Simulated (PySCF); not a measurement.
# Removing an electron from `CCC[SiH2]O[SiH3]`

Compound: C3H12OSi2.
Geometry (PBE0-D3(BJ)/def2-SVP, Å), atoms numbered from 1 in this order:
```
atom  x, y, z in Å
C1    -3.2110   -0.0918    0.4936
C2    -1.9712    0.4627   -0.1930
C3    -0.6777   -0.2178    0.2550
Si4    0.8647    0.4433   -0.5720
O5     2.1819   -0.3759    0.0261
Si6    3.8304   -0.5016    0.0732
H7    -3.1499    0.0362    1.5863
H8    -3.3260   -1.1694    0.2944
H9    -4.1265    0.4126    0.1478
H10   -1.9036    1.5483   -0.0018
H11   -2.0838    0.3604   -1.2869
H12   -0.5442   -0.1123    1.3467
H13   -0.7257   -1.3044    0.0613
H14    0.7936    0.2509   -2.0555
H15    1.0236    1.9074   -0.2973
H16    4.3779   -0.7688   -1.2922
H17    4.1928   -1.6294    0.9777
H18    4.4373    0.7621    0.5933
```

Level: CAM-B3LYP/def2-SVPD (PySCF). Frontier orbitals with their largest atomic shares (Löwdin; up to four atoms above 4 %):

```
orbital  ε (eV)                              main atoms
 HOMO−3  -10.74       C2 20 %, C3 14 %, C1 8 %, H11 8 %
 HOMO−2  -10.58    Si6 24 %, H17 20 %, O5 17 %, H16 8 %
 HOMO−1   -9.87   O5 33 %, Si4 16 %, H15 12 %, Si6 12 %
   HOMO   -9.63                                       ?
   LUMO    0.88    Si6 27 %, Si4 20 %, O5 11 %, H16 8 %
 LUMO+1    1.29      Si4 17 %, C1 13 %, C2 12 %, C3 9 %
 LUMO+2    1.43  Si6 51 %, H17 11 %, H16 10 %, H18 10 %
```

**Question.** What vertical ionisation energy does ΔSCF give, and how far is −ε(HOMO) from it?

**Answer.** ΔSCF: 10.31 eV (995 kJ/mol; threshold wavelength 120 nm); ⟨S²⟩ of the doublet left behind is 0.757, against 0.75 for a pure doublet. −ε(HOMO) is 9.63 eV, 0.68 eV below it. In exact Kohn–Sham theory the two would be equal; CAM-B3LYP (range-separated hybrid) falls short of its own ΔSCF value by 7 %. Holes in the HOMO−1 and HOMO−2 were tried too where these lie within 1.2 eV of the HOMO; the lowest converged state counts.

**Question.** On which atoms does the HOMO lie?

**Answer.** C3 (sp3 carbon bound to silicon) 26 %, Si4 (oxygen-bound silicon) 18 %, O5 (siloxane oxygen) 18 %, C1 (methyl carbon) 6 %, so no atom holds as much as 40 %. The HOMO−1 lies 0.24 eV lower.

**Question.** Shift the occupied levels rigidly so that −ε(HOMO) equals the ΔSCF value. What binding energies result?

**Answer.** The shift is +0.68 eV: HOMO 10.31, HOMO−1 10.55, HOMO−2 11.26, HOMO−3 11.42 eV. A rigid shift is only a rough guide to the deeper ionisations.

**Question.** How many of the 10 lowest singlet excitations (vertical TDDFT, same level) lie below the ionisation energy?

**Answer.** All 10; they run from 7.29 to 8.84 eV.

**Question.** With α = 94.3 au, estimate the like-pair dispersion coefficient by London's formula C6 = (3/4)α²I.

**Answer.** I = 0.3788 Eh, so C6 ≈ 2520 au, a rough estimate.

**Question.** What kinetic energy would electrons from this vertical process carry with Lyman-α light (10.199 eV)?

**Answer.** The photon is 0.11 eV short of the vertical value.

The structure is a single PBE0-D3(BJ)/def2-SVP conformer in the gas phase; no vibrational or solvent corrections.

These values come from a run that also computed excited states and ΔSCF ions. The run took 4.1 min on an Arm Neoverse V2 with one thread, no GPU, shared host with 192 logical CPUs at a one-minute load of 68, and the process peaked at 1.3 GiB of memory.
